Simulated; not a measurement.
C5H5, SMILES `C1=C[CH+]C=C1` (excited singlet) (charge 1, multiplicity 1). This singlet is an excited state, 0.64 eV above the relaxed triplet at the level frozen-core SC-NEVPT2@CASSCF(2e,2o)/cc-pVTZ.

Z-matrix (Å, degrees):
```
C
H 1 1.0860
C 1 1.4450 2 124.10
C 3 1.3424 1 106.27 2 -180.00
H 3 1.0775 4 128.37 1 180.00
H 4 1.0809 3 128.38 5 0.00
C 1 1.4450 2 124.09 3 -180.00
C 7 1.3424 1 106.27 2 180.00
H 7 1.0775 8 128.37 4 -180.00
H 8 1.0809 7 128.38 9 0.00
```
Charge +1, spin multiplicity 1.

The restricted HF start is unstable towards unrestricted orbitals.

**Question.** Give the natural occupations of the active orbitals, the CASSCF energy and the corrected energy for frozen-core SC-NEVPT2@CASSCF(2e,2o)/cc-pVTZ // B3LYP-D3(BJ)/def2-TZVP run with an electronic-structure code.

**Answer.** 
The natural occupations comes out as 1.89, 0.11, the CASSCF energy comes out as -191.9921 Ha and the corrected energy is -192.7022 Ha.
